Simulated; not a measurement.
The same ligand exchange along the group B, Al, In.

Calculated with an electronic-structure code (gas phase, PBE0-D4/def2-TZVP geometries, no zero-point term in ΔE). CCSD(T)/CBS is the MP2 limit (def2-TZVPP, def2-QZVPP) plus CCSD(T) − MP2 in def2-TZVPP, frozen cores. This one scheme is used for every species. DFT in def2-TZVPP. Elements past krypton have def2 core potentials. For Br, In outer-core shells are correlated without core-valence functions, which leaves a few kJ/mol of doubt a bond. Scalar relativity is left out up to krypton.

```
                                                    reaction  CCSD(T)/def2-SVP (kJ/mol)  PBE-D4 (kJ/mol)  CCSD(T)/CBS(def2) (kJ/mol)
                    `CB([SiH3])Cl` + HBr → `CB(Cl)Br` + SiH₄                       -105              -93                        -101
`[CH3][Al]([SiH3])[Cl]` + HBr → `[CH3][Al]([Cl])[Br]` + SiH₄                       -161             -142                        -163
`[CH3][In]([SiH3])[Cl]` + HBr → `[CH3][In]([Cl])[Br]` + SiH₄                       -110              -92                        -108
```

Largest T1 diagnostic: 0.012, for `[CH3][In]([SiH3])[Cl]`.

Wall times of runs on species here (2 to 10 atoms): PBE-D4/def2-TZVPP single point (8 runs), 0.55 to 7.5 s each; PBE0-D4/def2-TZVP vibrational analysis (8 runs), 3.5 s to 7.9 min each. They ran on 2 to 4 threads of AMD EPYC 7R13 (where recorded). Some hosts were shared, so the times are rough. The program was a development build.
